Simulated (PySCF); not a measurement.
C₅H₅Cl, SMILES C(/Cl)=C/C#CC.

Geometry optimised at PBE0-D3(BJ)/def2-SVP. The structure was generated by enumeration; whether it is a known compound was not checked.

Vertical ionisation energy (IE) and electron affinity (EA) in eV. Rows of orbital energies are one-electron estimates. Where ΔSCF, EOM or ADC give a negative EA the extra electron is unbound and the value depends on the basis.

| level | IE | EA |
|---|---|---|
| −ε(HOMO), −ε(LUMO), CAM-B3LYP/def2-TZVP (PySCF) | 7.90 | -0.12 |
| −ε(HOMO), −ε(LUMO), PBE/def2-TZVP (PySCF) | ? | ? |

Q: What belongs in the gaps? (Estimate from the structure and the level; the computed values follow.)

A: 
- −ε(HOMO), −ε(LUMO), PBE/def2-TZVP (PySCF), IE: 5.62
- −ε(HOMO), −ε(LUMO), PBE/def2-TZVP (PySCF), EA: 1.84
